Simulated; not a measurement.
`C[B](C)[AlH2]` + `N=C=CO` → `N=C=C[O][AlH2]` + `CBC`  (cleavage of the Al–B bond)

Calculated with an electronic-structure code (gas phase, PBE0-D4/def2-TZVP geometries, no zero-point term in ΔE). CCSD(T)/CBS adds triple-zeta CCSD(T) − MP2 to the extrapolated MP2 energy (def2 sets, frozen cores). One conformer a species, not always the lowest.

```tsv
species	SCS-MP2/def2-TZVPP energy (Eh)
`C[B](C)[AlH2]`	-347.56466
`N=C=CO`	-207.53520
`N=C=C[O][AlH2]`	-450.16430
`CBC`	-105.00967
```

**Question.** Work out ΔE.

**Answer.** ΔE = (-450.16430) + (-105.00967) − (-347.56466) − (-207.53520) = -0.07411 Eh = -194.6 kJ/mol. CCSD(T)/CBS gives -183.9 kJ/mol.

**Question.** What do rigid-rotor, harmonic-oscillator terms from PBE0-D4/def2-TZVP frequencies (298.15 K, 1 bar) make of the CCSD(T)/CBS value? (Best estimate.)

**Answer.** The calculation gave: ΔZPE = -2.3 kJ/mol, ΔH = -187.3 kJ/mol, ΔS = -2 J/(mol·K), ΔG = -186.7 kJ/mol.

Largest T1 diagnostic among the species: 0.015.

Leaving LDA and LC-ωPBE aside and taking each functional with its dispersion term where it has one, the values, not all of them listed here, spread over 30.1 kJ/mol, from BHLYP-D4 to revPBE-D4. LDA lies −3.2 kJ/mol from PBE without D4. From PBE to PBE0 (25 % exact exchange), in def2-TZVPP and without D4, ΔE moves by −4.9 kJ/mol.

Wall-clock times of runs on species here (7 to 12 atoms): revPBE-D4/def2-TZVPP single point (4 runs), 2.2 to 3.2 s each; PBE0-D4/def2-TZVP vibrational analysis (4 runs), 88 s to 3.7 min each. They ran on 2 threads of various Arm Neoverse processors (where recorded). Some hosts were shared, and the program was a development build.
